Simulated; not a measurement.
**Cost against result**

Saddle point of CH₆FNOSi, closed shell (CH₅NOSi ([NH2][C]([O])[SiH3]) + HF → CH₅NOSi ([NH2][C]([OH])[SiH2]) + HF; bonds formed: H1–F7, O5–H6; bonds broken: H1–Si2, H6–F7), PBE0-D4/def2-TZVP structure:

```
11
angstrom
H -1.3923 -1.4564 -0.6775
Si 0.3280 -1.0057 -0.9714
C 0.0687 0.4438 0.3367
N 0.9589 1.3670 0.6255
O -1.0439 0.5323 0.9698
H -1.6947 -0.2120 0.6293
F -2.3306 -1.2607 -0.0403
H 0.9929 -0.1981 -2.0516
H 1.5015 -1.6552 -0.2925
H 1.8546 1.3531 0.1713
H 0.7572 2.0920 1.3008
```

Barriers are electronic and count from the start structure reached by relaxing down the imaginary mode.

Program: an electronic-structure code. Basis: as named in each row. Cores are frozen in the correlated methods. B3LYP uses VWN-RPA correlation. Extrapolation: Hartree–Fock as exp(−7.88 √X), correlation as X^−2.97.

Times are rough, for one single point on 8 threads of a shared host (AMD EPYC 9R45).

The estimate by CCSD(T) at an estimated basis limit (MP2 extrapolated from triple and quadruple zeta, plus CCSD(T) − MP2 in triple zeta) is 1.649 eV.

```tsv
method	basis	time (s)	barrier (eV)	method less estimate
HF	STO-3G	under 1	2.001	0.351
PBE-D4	STO-3G	under 1	0.486	-1.164
SPW92	def2-SVP	under 1	0.847	-0.803
B3LYP-D4	6-31G	under 1	1.116	-0.534
PBE-D4	def2-SVP	under 1	1.144	-0.505
PBE0-D4	def2-SVP	under 1	1.336	-0.314
SPW92	def2-TZVPP	under 1	0.948	-0.701
PBE-D4	def2-TZVPP	under 1	1.225	-0.425
BLYP-D4	def2-TZVPP	under 1	1.377	-0.273
B3LYP-D4	def2-TZVPP	under 1	1.499	-0.151
BHLYP-D4	def2-TZVPP	under 1	1.696	0.047
PBE0-D4	def2-TZVPP	under 1	1.395	-0.254
CAM-B3LYP-D4	def2-TZVPP	under 1	1.532	-0.118
wB97M-V	def2-SVP	under 1	1.431	-0.219
r2SCAN-D4	def2-TZVPP	under 1	1.410	-0.240
r2SCAN0-D4	def2-TZVPP	under 1	1.514	-0.135
CCSD(T)	def2-SVP	1	1.693	0.044
B2PLYP	def2-TZVPP	1	1.607	-0.043
PBE-QIDH	def2-TZVPP	1	1.591	-0.058
RPA on PBE	def2-TZVPP	1	1.619	-0.030
B97M-V	def2-TZVPP	1	1.486	-0.163
wB97X-V	def2-TZVPP	1	1.584	-0.065
wB97M-V	def2-TZVPP	1	1.529	-0.120
MP2	def2-QZVPP	4	1.715	0.066
CCSD(T)	def2-TZVPP	25	1.643	-0.007
```

All methods are single points on the PBE0-D4 structures.

The T1 diagnostic stays at or below 0.017.

Labels in which every atom is bracketed show which atoms are joined, not bond orders.
